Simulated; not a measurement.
Consider the redistribution: `[BH2][SnH2][CH3]` + `O[Si]1(S)CO1` → `[BH2][SnH2][OH]` + `C[Si]1(S)CO1`.

Calculated with an electronic-structure code (gas phase, PBE0-D4/def2-TZVP geometries, no zero-point term in ΔE). CCSD(T)/CBS is the MP2 limit (def2-TZVPP, def2-QZVPP) plus CCSD(T) − MP2 in def2-TZVPP, frozen cores. Functionals use def2-TZVPP. Elements past krypton have def2 core potentials. For Sn outer-core shells are correlated without core-valence functions, which leaves a few kJ/mol of doubt a bond. One conformer a species, not always the lowest.

`[BH2][SnH2][CH3]`:

Cartesian coordinates in Å:
```
B -0.287 -2.066 -0.037
Sn -0.297 0.079 -0.709
C 0.502 1.447 0.739
H 0.194 -2.395 1.007
H -0.762 -2.918 -0.726
H -1.894 0.572 -1.098
H 0.619 0.228 -2.153
H -0.089 1.409 1.654
H 1.532 1.178 0.975
H 0.483 2.464 0.348
```

`O[Si]1(S)CO1`:

Cartesian coordinates in Å:
```
O 0.154 1.816 -0.869
Si 0.295 0.314 -0.268
S 1.860 -0.530 -1.385
C -0.975 -0.589 0.625
O 0.187 0.059 1.346
H -0.425 2.426 -0.407
H 1.800 -1.679 -0.691
H -0.970 -1.671 0.736
H -1.927 -0.146 0.913
```

`[BH2][SnH2][OH]`:

Cartesian coordinates in Å:
```
B 0.309 1.541 -0.218
Sn -0.223 -0.491 0.576
O 0.291 -1.906 -0.710
H 0.640 1.687 -1.356
H 0.252 2.503 0.487
H -1.911 -0.649 0.853
H 0.625 -0.974 1.974
H 0.016 -1.710 -1.608
```

`C[Si]1(S)CO1`:

Z-matrix (Å, degrees):
```
C
Si 1 1.848
H 1 1.093 2 110.4
H 1 1.092 2 111.0 3 120.0
H 1 1.091 2 109.7 3 -119.7
S 2 2.118 1 108.9 3 -61.3
C 2 1.801 1 125.0 3 138.5
O 2 1.652 1 119.1 3 77.8
H 6 1.344 2 93.6 1 178.0
H 7 1.089 2 122.2 1 160.1
H 7 1.089 2 123.1 1 -3.2
```

**Question.** Is it downhill or uphill in electronic energy at CCSD(T)/CBS, and by how much? (Estimate.)

**Answer.** The program gave: Uphill: ΔE = +62.4 kJ/mol.

**Question.** What do these levels give: PBE-D4, ωB97X-V, ωB97M-V, B2PLYP, PBE0, MP2/def2-TZVPP, SCS-MP2/def2-TZVPP, MP2/def2-QZVPP, SCS-MP2/def2-QZVPP, HF/CBS(def2), MP2/CBS(def2), CCSD/CBS(def2)? (Estimate.)

**Answer.** The calculation gave: PBE-D4 51.4, ωB97X-V 58.0, ωB97M-V 61.4, B2PLYP 61.1, PBE0 58.3, MP2/def2-TZVPP 67.7, SCS-MP2/def2-TZVPP 65.5, MP2/def2-QZVPP 65.2, SCS-MP2/def2-QZVPP 63.2, HF/CBS(def2) 67.0, MP2/CBS(def2) 63.9, CCSD/CBS(def2) 63.9 kJ/mol.

Largest T1 diagnostic among the species: 0.014.

From PBE to PBE0 (25 % exact exchange), in def2-TZVPP and without D4, ΔE moves by +6.7 kJ/mol.

Wall-clock times of runs on species here (8 to 11 atoms): PBE-D4/def2-TZVPP single point (4 runs), 2 to 3.2 s each on 2 to 4 threads; wB97X-V/def2-TZVPP single point (4 runs), 6.5 to 10 s each on 2 to 4 threads; B97M-V/def2-TZVPP single point (2 runs), 6.5 to 13 s each on 2 threads; MP2/def2-QZVPP single point (4 runs), 12 to 29 s each on 2 to 4 threads; PBE0-D4/def2-TZVP relaxation (4 runs), 20 to 48 s each on 2 to 4 threads; CCSD(T)/def2-TZVPP single point (4 runs), 57 s to 2 min each on 2 to 4 threads. They ran on various AMD EPYC and Arm Neoverse processors. The hosts were shared, so the times are rough. The program was a development build.
